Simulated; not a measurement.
`F[C]1([GeH3])O[SiH2]1` + `C[O][Sn]([NH2])([F])[F]` → `C[O][Sn]([F])([F])[GeH3]` + `NC1(F)O[SiH2]1`  (redistribution)

Isolated molecules relaxed with PBE0-D4/def2-TZVP; ΔE leaves out vibrations. CCSD(T)/CBS adds triple-zeta CCSD(T) − MP2 to the extrapolated MP2 energy (def2 sets, frozen cores). DFT in def2-TZVPP. HSE06 is defined as in plane-wave codes. Elements past krypton have def2 core potentials. For Ge, Sn outer-core shells are correlated without core-valence functions, which leaves a few kJ/mol of doubt a bond. Scalar relativity is left out up to krypton. Each species was taken in one conformer, which may not be the lowest.

**Question.** Is it downhill or uphill in electronic energy at CCSD(T)/CBS, and by how much? (An estimate is asked.)

**Answer.** The calculation gave: Downhill: ΔE = -53.2 kJ/mol.

**Question.** What do these levels give: HSE06-D4, LC-ωPBE, HF/def2-SVP, MP2/def2-TZVPP, MP2/def2-QZVPP, CCSD/CBS(def2)? (An estimate is asked.)

**Answer.** Computed: HSE06-D4 -71.3, LC-ωPBE -64.8, HF/def2-SVP -94.8, MP2/def2-TZVPP -50.6, MP2/def2-QZVPP -51.7, CCSD/CBS(def2) -56.7 kJ/mol.

Largest T1 diagnostic among the species: 0.015.

From BLYP to BHLYP (50 % exact exchange), in def2-TZVPP and without D4, ΔE moves by −5.2 kJ/mol. At CCSD(T), def2-SVP lies −23.8 kJ/mol from the extrapolated value and def2-TZVPP +2.2 kJ/mol. In def2-TZVPP, CCSD(T) changes the Hartree–Fock value by +16.3 kJ/mol (the triples alone add +3.5 kJ/mol) and MP2 changes it by +16.7 kJ/mol.

Wall times of runs on species here (9 to 12 atoms): LC-wPBE/def2-TZVPP single point (4 runs), 3.2 to 4.6 s each on 2 to 4 threads, plus one NVIDIA H100 GPU for one of the runs; PBE0-D4/def2-TZVP vibrational analysis (4 runs), 98 s to 3.4 min each on 2 to 4 threads, plus one NVIDIA H100 GPU for 2 of the runs. The processor was Arm Neoverse V1 (where recorded). Some hosts and some GPUs were shared, so the times are rough. The program was a development build.
